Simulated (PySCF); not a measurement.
A species of formula C5H12O2Si2 has this rotational fingerprint, computed with PBE0/pcSseg-1 in PySCF (dipole) on a GFN2-xTB geometry, gas phase:

| Item | Value |
| --- | --- |
| Rotational constants | A = 2338, B = 585.9, C = 502.5 MHz |
| Dipole components | \|μa\| = 1.02 D, \|μb\| = 1.01 D, \|μc\| = 1.27 D |
| Inertial defect | -72.93 u·Å² |
| κ | -0.91 |

Question: Which candidate fits, each taken in the one conformer that was computed?
A. `[CH3:1]/[C:2]([SiH3:3])=[C:4](/[CH3:5])[SiH2:6][O:7][CH:8]=[O:9]` with C2–C4–Si6–O7 163°, C4–Si6–O7–C8 77°, Si6–O7–C8–O9 0°
B. `[CH3:1][SiH:2]([CH3:3])/[CH:4]=[CH:5]/[C:6](=[O:7])[O:8][SiH3:9]` with C1–Si2–C4–C5 -120°, C4–C5–C6–O7 0°, C5–C6–O8–Si9 180°
C. `[CH:1]#[C:2][CH2:3][Si@H:4]([O:5][CH3:6])[O:7][SiH2:8][CH3:9]` with C2–C3–Si4–O5 169°, C3–Si4–O5–C6 -173°, C3–Si4–O7–Si8 -43°, Si4–O7–Si8–C9 -50°
D. `[CH2:1]=[C:2]([CH3:3])[Si@@H:4]1[CH2:5][C@@H:6]1[SiH:7]([OH:8])[OH:9]` with C1–C2–Si4–C5 -174°, C5–C6–Si7–O8 -174°, C6–Si7–O8–H -54°, C6–Si7–O9–H -137°
E. `[OH:1][SiH:2]([OH:3])[C@@H:4]1[CH2:5][Si@@H:6]1[CH:7]1[CH2:8][CH2:9]1` with H–O1–Si2–O3 -37°, O1–Si2–O3–H -170°, O1–Si2–C4–C5 94°, C5–Si6–C7–C8 110°
F. `[O:1]=[CH:2][C:3]1([O:4][CH2:5][SiH3:6])[CH2:7][SiH2:8][CH2:9]1` with O1–C2–C3–O4 -165°, C2–C3–O4–C5 69°, C3–O4–C5–Si6 -175°, C2–C3–C7–Si8 90°, C3–C7–Si8–C9 16°, C7–Si8–C9–C3 -16°, C2–C3–C9–Si8 -95°

Answer: A. It is C/C([SiH3])=C(/C)[SiH2]OC=O, a near-prolate asymmetric top, point group C1. The candidates at the same level (rigid rotor, commonest isotopes):

```tsv
SMILES	A (MHz)	B (MHz)	C (MHz)	μa (D)	μb (D)	μc (D)	Δ (u·Å²)	point group	rotor
C=C(C)[Si@@H]1C[C@@H]1[SiH](O)O	1668	761.9	671.4	0.32	0.39	1.08	-213.60	C1	asymmetric top
O=CC1(OC[SiH3])C[SiH2]C1	2412	602.9	546.2	1.11	1.01	0.39	-122.53	C1	near-prolate asymmetric top
C/C([SiH3])=C(/C)[SiH2]OC=O	2338	585.9	502.5	1.02	1.01	1.27	-72.93	C1	near-prolate asymmetric top
C[SiH](C)/C=C/C(=O)O[SiH3]	3430	365.5	360.1	1.05	0.00	1.09	-126.58	Cs	near-prolate asymmetric top
C#CC[Si@H](OC)O[SiH2]C	1379	865.6	580.8	0.25	0.80	0.50	-80.01	C1	asymmetric top
O[SiH](O)[C@@H]1C[Si@@H]1C1CC1	1997	698.3	594.5	0.19	0.29	0.50	-126.77	C1	asymmetric top
```

`C[SiH](C)/C=C/C(=O)O[SiH3]` has A 47 % too high; `O[SiH](O)[C@@H]1C[Si@@H]1C1CC1` has B 19 % too high; `C=C(C)[Si@@H]1C[C@@H]1[SiH](O)O` has C 34 % too high; `C#CC[Si@H](OC)O[SiH2]C` has B 48 % too high; `O=CC1(OC[SiH3])C[SiH2]C1` has C 9 % too high. No structure here is proved a minimum.

Cost: 6 timed runs behind this (PBE0/pcSseg-1 NMR shielding; inputs of 21 atoms) needed 47 s to 2.6 min of wall time each (median 92 s), on one thread of various Arm Neoverse and Intel Xeon processors. The hosts were shared with other jobs.
